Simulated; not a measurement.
Rn2+, 84 electrons, occupied as [Hg] 6p4 (the NIST ground configuration).

Calculated with a radial shooting solver on a logarithmic mesh with Libxc functionals: scalar-relativistic Kohn-Sham, BLYP, spin-unpolarised, spherical densities, point nucleus.

Energy parts (hartree):
total: -23556.5683
kinetic: 27037.6659
electron-nucleus: -59063.8133
Hartree: 8889.6131
exchange-correlation: -420.0341

Orbitals (lengths in bohr, moments of r in powers of bohr; <r^-3> diverges for s and p1/2):
| orbital | occ. | eigenvalue (hartree) | <r^4> | <r^-3> | <1/r> |
|---|---|---|---|---|---|
| 1s | 2 | -3626.483 | 2.775e-07 | - | 109.5 |
| 2s | 2 | -660.9626 | 0.00003925 | - | 25.75 |
| 2p | 6 | -560.3299 | 0.00003375 | 35880 | 22.18 |
| 3s | 2 | -162.6427 | 0.001397 | - | 9.526 |
| 3p | 6 | -134.2030 | 0.001599 | 8477 | 8.506 |
| 3d | 10 | -107.0208 | 0.001228 | 995.3 | 7.949 |
| 4s | 2 | -39.31838 | 0.02952 | - | 4.127 |
| 4p | 6 | -30.01163 | 0.04013 | 2143 | 3.679 |
| 4d | 10 | -19.80896 | 0.05228 | 225.5 | 3.317 |
| 4f | 14 | -8.68805 | 0.07190 | 47.99 | 2.951 |
| 5s | 2 | -8.13561 | 0.6183 | - | 1.793 |
| 5p | 6 | -5.41748 | 1.054 | 447.4 | 1.545 |
| 5d | 10 | -2.41803 | 2.741 | 34.67 | 1.224 |
| 6s | 2 | -1.48422 | 19.36 | - | 0.7177 |
| 6p | 4 | -0.91140 | 48.86 | 59.18 | 0.5651 |

The highest occupied level is 6p at -24.801 eV. Summed over all electrons, <r^2> = 56.13 bohr^2, which gives a Langevin (diamagnetic) susceptibility term of -44.5 x 10^-6 cm^3/mol. The density falls to 0.001 e/bohr^3 at r = 4.03 bohr. For comparison, the ionisation energy in NIST's Atomic Spectra Database is 29 eV (semi-empirical). In exact Kohn-Sham theory the highest level is minus the ionisation energy, but local and semilocal functionals leave it too shallow, through self-interaction and a potential that decays too fast; potentials with the right tail come closer.

Beside tabulated values, note that spin-unpolarised runs miss the spin-polarisation part of the exchange energy of open shells, and scalar-relativistic runs lack spin-orbit coupling.

Time and hardware: the calculation behind this needed 0.18 s (wall time) on one thread (processor not recorded).
